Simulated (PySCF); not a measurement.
C3H10N, charge +1, singlet, geometry from GFN2-xTB; PySCF with BLYP/STO-3G.

Starting point, a job that works:

PySCF was given this input:
```python
from pyscf import gto, scf, dft

mol = gto.M(
    atom='''
C     1.212965   -0.435057    1.057457
C     0.493405    0.730069    0.405607
N    -0.229128    0.305727   -0.833645
C    -1.426797   -0.523694   -0.585809
H     1.901380   -0.911491    0.363196
H     1.795852   -0.064582    1.895764
H     0.523502   -1.178712    1.445334
H     1.215044    1.499857    0.126018
H    -0.234334    1.167764    1.090651
H     0.428525   -0.224436   -1.420569
H    -0.512179    1.141324   -1.358938
H    -2.127952    0.019403    0.044817
H    -1.916450   -0.768342   -1.526111
H    -1.146926   -1.448788   -0.088174
''',
    basis='sto-3g',
    charge=1,
    spin=0,
    verbose=4,
)

mf = dft.RKS(mol)
mf.xc = 'blyp'
mf.kernel()
mf.analyze()
```

It converges to -172.62749 Eh.

Edit:
```diff
     atom='''
-C     1.212965   -0.435057    1.057457
-C     0.493405    0.730069    0.405607
-N    -0.229128    0.305727   -0.833645
-C    -1.426797   -0.523694   -0.585809
-H     1.901380   -0.911491    0.363196
-H     1.795852   -0.064582    1.895764
-H     0.523502   -1.178712    1.445334
-H     1.215044    1.499857    0.126018
-H    -0.234334    1.167764    1.090651
-H     0.428525   -0.224436   -1.420569
-H    -0.512179    1.141324   -1.358938
-H    -2.127952    0.019403    0.044817
-H    -1.916450   -0.768342   -1.526111
-H    -1.146926   -1.448788   -0.088174
+C     1.21296475   -0.43505659    1.05745699
+C     0.49340484    0.73006851    0.40560672
+N    -0.22912828    0.30572748   -0.83364535
+Cc    -1.42679703   -0.52369353   -0.58580884
+H     1.90138003   -0.91149101    0.36319589
+H     1.79585188   -0.06458150    1.89576360
+H     0.52350240   -1.17871165    1.44533444
+H     1.21504360    1.49985744    0.12601840
+H    -0.23433377    1.16776361    1.09065133
+H     0.42852521   -0.22443572   -1.42056931
+H    -0.51217892    1.14132391   -1.35893829
+H    -2.12795182    0.01940297    0.04481675
+H    -1.91645003   -0.76834228   -1.52611082
+H    -1.14692605   -1.44878838   -0.08817373
 ''',
```

Q: What happens when this is run?

A: The element symbol of atom 4 was typed as Cc. The program stops before any SCF cycle: `RuntimeError: Unsupported atom symbol CC`.

Edit:
```diff
 mf.xc = 'blyp'
-mf.kernel()
-mf.analyze()
+mf.kernel
+print('E =', mf.e_tot)
```

Q: What does the program do after this edit?

A: mf.kernel was named but not called. No SCF is run; the script ends without an error and prints an energy of 0.

Edit:
```diff
     atom='''
-C     1.212965   -0.435057    1.057457
-C     0.493405    0.730069    0.405607
-N    -0.229128    0.305727   -0.833645
-C    -1.426797   -0.523694   -0.585809
-H     1.901380   -0.911491    0.363196
-H     1.795852   -0.064582    1.895764
-H     0.523502   -1.178712    1.445334
-H     1.215044    1.499857    0.126018
-H    -0.234334    1.167764    1.090651
-H     0.428525   -0.224436   -1.420569
-H    -0.512179    1.141324   -1.358938
-H    -2.127952    0.019403    0.044817
-H    -1.916450   -0.768342   -1.526111
-H    -1.146926   -1.448788   -0.088174
+C     2.29217118   -0.82213780    1.99830410
+C     0.93240002    1.37962954    0.76648562
+N    -0.43298970    0.57774121   -1.57536140
+C    -2.69625562   -0.98963734   -1.10701827
+H     3.59308752   -1.72246837    0.68634076
+H     3.39366821   -0.12204135    3.58247400
+H     0.98927616   -2.22744220    2.73128625
+H     2.29609963    2.83431979    0.23814026
+H    -0.44282665    2.20675340    2.06103231
+H     0.80979528   -0.42412204   -2.68448694
+H    -0.96787789    2.15678961   -2.56802119
+H    -4.02124615    0.03666630    0.08469138
+H    -3.62156569   -1.45195648   -2.88393149
+H    -2.16737612   -2.73781325   -0.16662420
 ''',
```

Q: What does the program do after this edit?

A: Coordinates in bohr were typed where the program reads ångström. The run doesn't converge: `SCF not converged.`.

Edit:
```diff
 mf.xc = 'blyp'
+mf.max_cycle = 2
 mf.kernel()
```

Q: Predict the outcome of the edited job.

A: max_cycle is too small for the SCF. The run doesn't converge: `SCF not converged.`.
